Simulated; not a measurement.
Reactions of `[OH][AlH][BH][SeH]`.

Computed with an electronic-structure code on PBE0-D4/def2-TZVP structures; ΔE is electronic, products minus reactants. CCSD(T)/CBS adds triple-zeta CCSD(T) − MP2 to the extrapolated MP2 energy (def2 sets, frozen cores). This one scheme is used for every species. def2 core potentials past Kr. For Ga, I, Se outer-core shells are correlated without core-valence functions, which leaves a few kJ/mol of doubt a bond. Scalar relativity is left out up to krypton. One conformer a species, not always the lowest.

| reaction | HF/CBS(def2) (kJ/mol) |
| --- | --- |
| `[OH][AlH][BH][SeH]` + `N[SiH3]` → `[OH][AlH][NH][SiH3]` + `B[SeH]` | -135 |
| `[OH][AlH][BH][SeH]` + HCl → `ClB[SeH]` + `[OH][AlH2]` | -108 |
| `[OH][AlH][BH][SeH]` + HI → `[OH][AlH][I]` + `B[SeH]` | -197 |
| `[OH][AlH][BH][SeH]` + SiH₄ → `[OH][AlH][SiH3]` + `B[SeH]` | -24 |
| `[OH][AlH][BH][SeH]` + `C=C(F)[SiH3]` → `C=C(F)[SiH2][SeH]` + `[BH2][AlH][OH]` | 28 |
| `[OH][AlH][BH][SeH]` + `[SiH3]Cl` → `Cl[SiH2][SeH]` + `[BH2][AlH][OH]` | 33 |
| `[OH][AlH][BH][SeH]` + `N=C[SiH3]` → `N=C([SiH3])[SeH]` + `[BH2][AlH][OH]` | 119 |
| `[OH][AlH][BH][SeH]` + `C=N[SiH2]C` → `C[SiH2][AlH][OH]` + `C=NB[SeH]` | -49 |
| `[OH][AlH][BH][SeH]` + `[SiH3][SeH]` → `[OH][AlH][SiH2][SeH]` + `B[SeH]` | -23 |
| `[OH][AlH][BH][SeH]` + `[Cl][GaH][Cl]` → `[Cl][Ga]([Cl])[SeH]` + `[BH2][AlH][OH]` | -14 |

Task: Give the CCSD(T)/CBS values in the same order. (An estimate is asked.)

Result: Computed: -117, -90, -174, -15, 51, 55, 130, -51, -21, 13 kJ/mol.

Largest T1 diagnostic: 0.014, for `[OH][AlH][BH][SeH]`.

Wall times of runs on species here (2 to 11 atoms): PBE0-D4/def2-TZVP relaxation (25 runs), 0.65 s to 1.9 min each; PBE0-D4/def2-TZVP vibrational analysis (23 runs), 1.5 s to 2.5 min each. They ran on 2 to 4 threads of various AMD EPYC, Arm Neoverse and Intel Xeon processors (where recorded). Some hosts were shared, so the times are rough. The program was a development build.
